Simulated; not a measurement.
Species: CH2FNOSi, charge 0, singlet. CH2FNOSi (fluoro(isocyanato)silane, SMILES O=C=N[SiH2]F).
B3LYP-D3(BJ)/def2-TZVP minimum from the program:
```xyz
7

Si    -1.2007     0.3590    -0.1760
F     -1.5779    -0.0175     1.3297
N      0.4469     0.0397    -0.4329
C      1.5956    -0.2859    -0.3760
O      2.7194    -0.5926    -0.3474
H     -1.4456     1.7960    -0.3644
H     -2.0007    -0.4867    -1.0735
```
Charge 0, spin multiplicity 1.

Atomisation energy term by term, kcal/mol (programs: the program). Open shells are spin-unrestricted; no spin-orbit coupling. Correlated methods leave the cores frozen. Rows without X2C or -DK are non-relativistic. CBS(X,Y): correlation extrapolated as X^-3, Hartree-Fock from the larger set. A bracket is a step between two methods taken in the basis named. 'core' is core correlation in cc-pwCVTZ (1s frozen past Ne), 'X2C' scalar relativity in cc-pVTZ-DK, both at CCSD(T). For partners of very few electrons the exact lower level stands in for a higher one.

| term | basis | kcal/mol |
|---|---|---|
| Hartree-Fock | cc-pV(Q+d)Z | 500.65 |
| CCSD correlation | CBS(cc-pV(T+d)Z,cc-pV(Q+d)Z) | 207.91 |
| (T) | CBS(cc-pV(T+d)Z,cc-pV(Q+d)Z) | 18.28 |
| CCSDT(Q) - CCSD(T) | cc-pV(D+d)Z | 1.09 |
| core correlation | cc-pwCVTZ | 2.07 |
| scalar relativity | X2C, cc-pVTZ-DK | -1.58 |
| minus zero-point energy | B3LYP-D3(BJ)/def2-TZVP, harmonic | -21.40 |
| sum: D0 |  | 707.0 |
